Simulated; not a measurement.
Results of a calculation; reference values are marked as such.
Species: Ac XXVI. Configuration: [Kr] 4d10 4f14 5s2 5p2 (the NIST ground configuration).

Code: a radial shooting solver on a logarithmic mesh with Libxc functionals. Model: Dirac Kohn-Sham, exchange-only PBE, spin-unpolarised, spherical densities, finite nucleus; open shells fill j = l - 1/2 first; Fermi nuclear charge, rms radius 5.6697 fm.

Energy parts (hartree):
| part | energy |
|---|---|
| total | -25517.5570 |
| kinetic | 30747.4537 |
| electron-nucleus | -63894.3870 |
| Hartree | 8051.5229 |
| exchange | -422.1467 |

Orbitals (lengths in bohr, moments of r in powers of bohr; r(90%) holds 90 % of the orbital's charge):
orbital  occ.  eigenvalue (hartree)  <1/r>  r(90%)      <r^2>  small-component weight
1s1/2       2             -3947.020  115.6  0.0265  0.0002874                1.18e-01
2s1/2       2             -746.9965  29.04  0.0938   0.004255                2.76e-02
2p1/2       2             -721.0402  29.01  0.0815   0.002949                2.78e-02
2p3/2       4             -601.5469  21.94  0.0945   0.004117                2.38e-02
3s1/2       2             -203.2012  10.61   0.228    0.02747                9.45e-03
3p1/2       2             -191.2944  10.53   0.220    0.02473                9.41e-03
3p3/2       4             -163.9469  8.662   0.244    0.03088                8.24e-03
3d3/2       4             -144.6782  8.567   0.219    0.02325                8.13e-03
3d5/2       6             -139.0228  8.177   0.226    0.02490                7.83e-03
4s1/2       2             -66.96177  4.565   0.481     0.1273                3.41e-03
4p1/2       2             -61.61418  4.461   0.484     0.1272                3.32e-03
4p3/2       4             -54.50387  3.823   0.532     0.1544                2.88e-03
4d3/2       4             -45.85572  3.649   0.541     0.1539                2.68e-03
4d5/2       6             -44.51937  3.515   0.555     0.1624                2.57e-03
4f5/2       6             -33.17506  3.257   0.562     0.1544                2.25e-03
4f7/2       8             -32.82819  3.208   0.569     0.1583                2.21e-03
5s1/2       2             -29.87478  2.170   0.927     0.4907                1.26e-03
5p1/2       2             -27.67503  2.089   0.957     0.5184                1.19e-03
5p3/2       0             -25.61093  1.877    1.03     0.6024                1.08e-03

The highest occupied level is 5p1/2 at -753.08 eV. For comparison, the ionisation energy in NIST's Atomic Spectra Database is 780 eV (theoretical). In exact Kohn-Sham theory the highest level is minus the ionisation energy, but local and semilocal functionals leave it too shallow, through self-interaction and a potential that decays too fast; potentials with the right tail come closer. The electron density at the nucleus is 4.848e+06 e/bohr^3. Summed over all electrons, <r^2> = 7.429 bohr^2, which gives a Langevin (diamagnetic) susceptibility term of -5.88 x 10^-6 cm^3/mol.

Beside tabulated values, note that spin-unpolarised runs miss the spin-polarisation part of the exchange energy of open shells.

The calculation behind this took 0.12 s on one thread (processor not recorded).
